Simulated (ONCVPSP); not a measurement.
**Transferability test, ONCV potential for lithium**

* Element: lithium (Li)
* Generator: ONCVPSP 4.0.1
* Type: optimised norm-conserving Vanderbilt (ONCV)
* Functional: LDA (Perdew-Wang 92)
* Relativity: scalar-relativistic
* Frozen core: [He]
* Valence charge: 1
* Reference configuration: 2s0.75 (charge +0.25)
* Partial waves: 2s: rc 3.20 bohr, ncon 3, nbas 6, qcut 1.6 1/bohr, 2 projectors, debl 1.3 Ha; p scattering state at 0.41 Ha: rc 3.10 bohr, ncon 4, nbas 8, qcut 3.1 1/bohr, 2 projectors, debl 0.8 Ha
* Local potential: polynomial inside 2.40 bohr (lpopt 5, dvloc0 1 Ha)
* Core correction: Teter function, fcfact 2.5, rcfact 1.5

In the p channel the program set the typed energies aside and used 0.050, 0.850 Ha.

Energies are relative to the spin-unpolarised reference configuration 2s0.75; without spin polarisation the order of configurations can differ from experiment.

```json
{"valence configuration": "2s1", "charge": "0", "ΔE all-electron (eV)": "-0.868", "error AE − PS (meV)": "-0.3"}
{"valence configuration": "2s0.5", "charge": "+0.5", "ΔE all-electron (eV)": "1.175", "error AE − PS (meV)": "-0.4"}
{"valence configuration": "2s0 2p1", "charge": "0", "ΔE all-electron (eV)": "0.885", "error AE − PS (meV)": "-2.7"}
```

The ONCVPSP run behind this took 2.4 s (wall time) on one thread (processor not recorded).
